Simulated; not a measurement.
## Redistribution: C2H3BrF2 + CBr2F2 → C2H3F3 + CBr3F

Species: C2H3BrF2 `FCC(F)Br`, singlet; CBr2F2 (dibromodifluoromethane) `FC(F)(Br)Br`, singlet; C2H3F3 (1,1,2-trifluoroethane) `FCC(F)F`, singlet; CBr3F (tribromofluoromethane) `FC(Br)(Br)Br`, singlet. The partners trade Br for F; both sit on C, so the bond types are kept.

Shapes, held fixed at every level: PBE0-D4/def2-TZVP. Flexible molecules stand in one conformer, not always the lowest. Programs: an electronic-structure code. Electronic energies: no zero-point or thermal term.

```tsv
level	kind	ΔE (kJ/mol)	less CCSD(T)/def2-TZVPP
HF/def2-TZVPP	Hartree–Fock	+18.1	+5.8
PBE-D4/def2-TZVPP	GGA	+15.9	+3.6
r2SCAN-D4/def2-TZVPP	meta-GGA	+19.6	+7.3
B3LYP-D4/def2-TZVPP	global hybrid	+14.1	+1.8
PBE0-D4/def2-TZVPP	global hybrid	+16.3	+4.0
B2PLYP/def2-TZVPP	double hybrid	+13.0	+0.7
MP2/def2-TZVPP	perturbation theory	+7.0	-5.3
CCSD(T)/def2-TZVPP	coupled cluster or CI	+12.3	0.0
```

The highest level, CCSD(T)/def2-TZVPP, gives ΔE = +12.3 kJ/mol; the levels span +7.0 to +19.6. The column of differences is taken from that level and isn't an error. No measured value is set beside it here. Relativity is left out for Br. Outer-core shells of Br are correlated, in sets that cover them unevenly.

Run times: 27 timed runs behind this (inputs of 5 to 8 atoms) took 1.4 s to 3.2 min of wall time each (median 3.1 s), on 2 to 4 threads of various AMD EPYC, Arm Neoverse and Intel Xeon processors (where recorded). Some hosts were shared with other jobs. The program was a development build.
